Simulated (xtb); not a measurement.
C$_{2}$H$_{7}$O (SMILES CC[OH2+]), charge +1, singlet, geometry from GFN2-xTB.

The xtb input:
```
$ xtb mol.xyz --gfn 2 --chrg 1 --vipea --json

# file mol.xyz
10

C      1.19583758     0.44969545     0.01635498
C      0.11244085    -0.58985777    -0.10810486
O     -1.23887289     0.00688410     0.06505552
H      2.16079891    -0.03208078    -0.11694929
H      1.10785954     1.21818296    -0.74879306
H      1.19800139     0.91487790     0.99990230
H      0.18900047    -1.36284552     0.65772566
H      0.09877132    -1.05924675    -1.09266312
H     -1.38731690     0.69064509    -0.62525076
H     -1.30580219     0.41636824     0.95608340
```

Question: What does this run give for the vertical ionisation energy (with the method's empirical shift), vertical electron affinity (with the method's empirical shift)?

Answer: 
```yaml
vertical ionisation energy (with the method's empirical shift): 16.20 eV
vertical electron affinity (with the method's empirical shift): -0.04 eV
```

The negative affinity is a failure of the method: a cation in the gas phase always binds an electron, so the true value is positive.
